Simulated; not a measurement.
Consider the ligand exchange at the Si–C bond: `N=CC(O)=C[SiH3]` + `NC(=O)S` → `O=C(S)N[SiH3]` + `C=C(O)C=N`.

Calculated with an electronic-structure code (gas phase, PBE0-D4/def2-TZVP geometries, no zero-point term in ΔE). CBS: MP2 limit from def2 TZ/QZ plus the TZ coupled-cluster correction, frozen cores. One conformer a species, not always the lowest.

| species | MP2/def2-QZVPP energy (Eh) |
| --- | --- |
| `N=CC(O)=C[SiH3]` | -537.12760 |
| `NC(=O)S` | -567.40845 |
| `O=C(S)N[SiH3]` | -857.67862 |
| `C=C(O)C=N` | -246.88793 |

Question: Work out ΔE.

Answer: ΔE = (-857.67862) + (-246.88793) − (-537.12760) − (-567.40845) = -0.03050 Eh = -80.1 kJ/mol. CCSD(T)/CBS gives -78.0 kJ/mol.

Largest T1 diagnostic among the species: 0.015.

In def2-TZVPP, CCSD(T) changes the Hartree–Fock value by +5.4 kJ/mol (the triples alone add +0.8 kJ/mol) and MP2 changes it by +3.3 kJ/mol. From PBE to PBE0 (25 % exact exchange), in def2-TZVPP and without D4, ΔE moves by −3.8 kJ/mol.

Wall times of runs on species here: PBE0-D4/def2-TZVP vibrational analysis (3 runs), 62 s to 4.1 min each. They ran on 2 to 4 threads of Arm Neoverse V2 (where recorded). Some shared hosts; development build.
